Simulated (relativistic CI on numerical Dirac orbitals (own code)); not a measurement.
Method of calculation: Dirac-Coulomb-Breit CI, separate exchange-only KLI orbitals for each configuration, model QED, unscaled Slater integrals (own radial code, finite nucleus).

The strongest absorption lines from the ground level of an ion, among the configurations computed and to levels below about 352 eV (vacuum wavelength in nm, gf): 4.1303 (4.2), 4.3054 (6.7), 5.7463 (11), 5.8452 (3.8), 6.1686 (3.4), 6.9557 (1.5), 7.0896 (2.1), 7.2507 (1.7).

Which ion is it?
A. Lr33+
B. Lr35+
C. Fm30+
D. Sg36+

A. Lr33+ has 70 electrons and the ground level 5s2 5p6 5d2 3F_2; the strongest line goes to 5s2 5p6 5d 5f 3G°_3. The pattern of lines fixes the number of electrons, and along that sequence the line energies rise steadily with the charge (about as its square where n changes within one kind of shell, about linearly where n is kept but much faster in heavy ions where fine structure, which grows about as Z⁴, sets the gap, and irregularly where shells cross), which fixes Z. Configurations outside the model, such as inner-shell arrays, can give stronger lines. At this charge energies of transitions that change n are usually good to better than 1 %, and those within a shell (Δn = 0) to a few per cent. Terms inside the open d or f shell come out 10 to 20 % too wide with unscaled integrals.

LS names give the leading component of a level, which can be under half, so a name can repeat, a term be missing and a line seem to break the LS rules.

The calculation behind this needed 1.3 s (wall time) on one thread of Intel Xeon 6975P-C (Granite Rapids). The host was shared with other jobs, which can slow a run.
